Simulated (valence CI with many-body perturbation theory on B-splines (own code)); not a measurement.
# E1 line list for Cf XXXVI

Calculated by configuration interaction combined with many-body perturbation theory (CI+MBPT): three valence electrons over a frozen Dirac-Fock core [Kr] 4d10 4f14, radial functions for each j: 11 s, 11 p, 9 d, 7 f, 5 g, 2 h, 1 i, with the one-electron correlation potential Σ1 (screened to all orders), the two-electron term Σ2, the three-electron term Σ3, Breit, model QED; selected single and double excitations, second order for the rest (own B-spline code, finite nucleus).

The last digits are not significant, and no measured levels were compared; by estimate large intervals hold to a few tenths of a per cent, small ones and those within an open d or f shell to about a per cent. The list stops below the first excitations out of the core.

Lines 1 to 9 of 9 in falling wavelength, among levels below 1872600 cm⁻¹, chosen from the strongest by gf and those to the six lowest levels. Wavelengths and rates use the calculated energies. Electric multipoles are in the length gauge, E1 and E2 with the static RPA response of the core. Weak lines are less certain than strong ones. Lines between different terms over intervals too small for the method are left out, as are lines whose strength nearly cancels. The highest levels of a list are the least certain.

Levels are named by their leading jj configuration (3d3/2^4 stands for four electrons in 3d with j = 3/2), which in mixed levels can hold well under half, so a name can repeat and another be missing. Letters in brackets count levels of one name in rising energy.

```json
{"λ vac (nm)": "41.56", "Upper": "(5s^2 5p3/2) J=3/2", "Lower": "(5s 5p1/2^2) J=1/2", "A (s⁻¹)": "5.04e+06", "log gf": "-3.28", "Branch %": "40.6"}
{"λ vac (nm)": "17.53", "Upper": "(5s 5p1/2 5p3/2) J=3/2 [a]", "Lower": "(5s^2 5p3/2) J=3/2", "A (s⁻¹)": "2.83e+09", "log gf": "-1.28", "Branch %": "27.1"}
{"λ vac (nm)": "16.16", "Upper": "(5s 5p1/2 5p3/2) J=5/2", "Lower": "(5s^2 5p3/2) J=3/2", "A (s⁻¹)": "1.59e+10", "log gf": "-0.43", "Branch %": "100.0"}
{"λ vac (nm)": "15.46", "Upper": "(5s 5p1/2^2) J=1/2", "Lower": "(5s^2 5p1/2) J=1/2", "A (s⁻¹)": "3.57e+10", "log gf": "-0.59", "Branch %": "100.0"}
{"λ vac (nm)": "14.70", "Upper": "(5s 5p1/2 5p3/2) J=3/2 [b]", "Lower": "(5s^2 5p3/2) J=3/2", "A (s⁻¹)": "2.24e+10", "log gf": "-0.54", "Branch %": "3.4"}
{"λ vac (nm)": "14.56", "Upper": "(5s 5p1/2 5p3/2) J=1/2", "Lower": "(5s^2 5p3/2) J=3/2", "A (s⁻¹)": "2.73e+10", "log gf": "-0.76", "Branch %": "2.6"}
{"λ vac (nm)": "6.860", "Upper": "(5s 5p1/2 5p3/2) J=3/2 [a]", "Lower": "(5s^2 5p1/2) J=1/2", "A (s⁻¹)": "7.60e+09", "log gf": "-1.67", "Branch %": "72.8"}
{"λ vac (nm)": "6.379", "Upper": "(5s 5p1/2 5p3/2) J=3/2 [b]", "Lower": "(5s^2 5p1/2) J=1/2", "A (s⁻¹)": "6.34e+11", "log gf": "0.19", "Branch %": "96.6"}
{"λ vac (nm)": "6.354", "Upper": "(5s 5p1/2 5p3/2) J=1/2", "Lower": "(5s^2 5p1/2) J=1/2", "A (s⁻¹)": "1.01e+12", "log gf": "0.09", "Branch %": "97.4"}
```

(1) How does gf follow from A for the line at 16.16 nm?

Answers

(1) gf = 1.4992 × (2J+1)_upper × A / σ², with σ = 618786 cm⁻¹ and 2J+1 = 6: gf = 0.374.

Cost: the run behind this needed 65 s of wall time on one thread of Intel Xeon 6975P-C (Granite Rapids). The host was shared with other jobs.
